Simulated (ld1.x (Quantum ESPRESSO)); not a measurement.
## What the settings do to the PAW potential of tungsten

Base potential:

ld1.x (Quantum ESPRESSO) 7.5 input, shortened:

```
&input
   title='W', zed=74., rel=1, dft='PZ', iswitch=3,
   config='[Xe] 4f14 5d3 6s0 6p0'
 /
 &inputp
   pseudotype=3, lpaw=.true., tm=.true., lloc=-1, rcloc=1.65,
   nlcc=.true., new_core_ps=.true., rcore=1.30,
   which_augfun='PSQ', rmatch_augfun_nc=.true.
 /
6
5S  1  0   2.00   0.00  1.95  2.20  0.0
6S  2  0   0.00   0.00  1.95  2.20  0.0
5P  2  1   6.00   0.00  1.80  1.95  0.0
6P  3  1   0.00   0.00  1.80  1.95  0.0
5D  3  2   3.00   0.00  2.30  2.45  0.0
5D  3  2   0.00  -0.80  2.30  2.45  0.0
 &test
   configts(1)='5s2 5p6 5d3 6s0 6p0'
 /
```

Cutoffs, loose and tight: the cutoffs (Ry, on a coarse ladder) from which the occupation-weighted sum of valence levels, in a spherical-Bessel basis at the reference potential, stays within 10 and 1 mRy of its value at 400 Ry. They do not see the model core or the augmentation charge, which bear on the density cutoff. Test errors are all-electron minus pseudo excitation energies from the reference, over the configurations 5s2 5p6 5d4 6s2 6p0; 5s2 5p6 5d4 6s1 6p0; 5s2 5p6 5d4 6s0 6p0; 5s2 5p6 5d4 6s0 6p2; 5s2 5p6 5d3 6s2 6p0; 5s2 5p5 5d4 6s2 6p0; 5s2 5p6 5d3 6s2 6p1 (two spin-polarised tests are not counted in the largest error). A dash means not determined; rows that change the core or the reference have their own tests.

Cutoffs are not given where the Bessel-basis levels miss the radial ones by over 6 mRy, ghosts where they miss by over 20 mRy; a channel whose overlap is not positive is not tested.

A file whose overlap is not positive is unfit for use, and its test errors describe a broken file.

| change | outcome | cutoff, loose | cutoff, tight | bound ghosts | largest test error (meV) |
| --- | --- | --- | --- | --- | --- |
| base | generated, overlap not positive | – | – | not determined (overlap not positive) | test run stopped at test 1 of 9 (negative rho) |
| all radii but the core radius scaled by about 0.80 (s 1.76, p 1.56, d 1.96 bohr, rcut 1.56/1.44/1.84); local potential all-electron potential smoothed inside 1.32 bohr (lloc = -1) | failed: new_paw_hamiltonian: negative rho | – | – | – | – |
| all radii but the core radius scaled by about 0.91 (s 2.00, p 1.78, d 2.24 bohr, rcut 1.78/1.64/2.10); local potential all-electron potential smoothed inside 1.50 bohr (lloc = -1) | generated | 30 Ry | 45 Ry | none | -39 |
| all radii but the core radius scaled by about 1.11 (s 2.44, p 2.16, d 2.72 bohr, rcut 2.16/2.00/2.56); local potential all-electron potential smoothed inside 1.82 bohr (lloc = -1) | generated, overlap not positive | – | – | not determined (overlap not positive) | test run stopped at test 1 of 9 (negative rho) |
| all radii but the core radius scaled by about 1.25 (s 2.74, p 2.42, d 3.06 bohr, rcut 2.42/2.24/2.86); local potential all-electron potential smoothed inside 2.06 bohr (lloc = -1) | generated | 15 Ry | 25 Ry | none | test run stopped at test 1 of 9 (negative rho) |
| all radii but the core radius scaled by about 1.37 (s 3.02, p 2.68, d 3.36 bohr, rcut 2.68/2.46/3.16); local potential all-electron potential smoothed inside 2.26 bohr (lloc = -1) | generated | 12 Ry | 18 Ry | none | test run stopped at test 1 of 9 (negative rho) |

Reading the sweep of the scale of all radii but the core radius (base = 1) (base included, trends over the rows without a ghost): The generation fails at 0.8.

Cost: 6 timed runs behind this (1 unconverged or failed) lasted 0.69 to 3.9 s of wall time each (median 2.4 s), on one thread (processor not recorded).
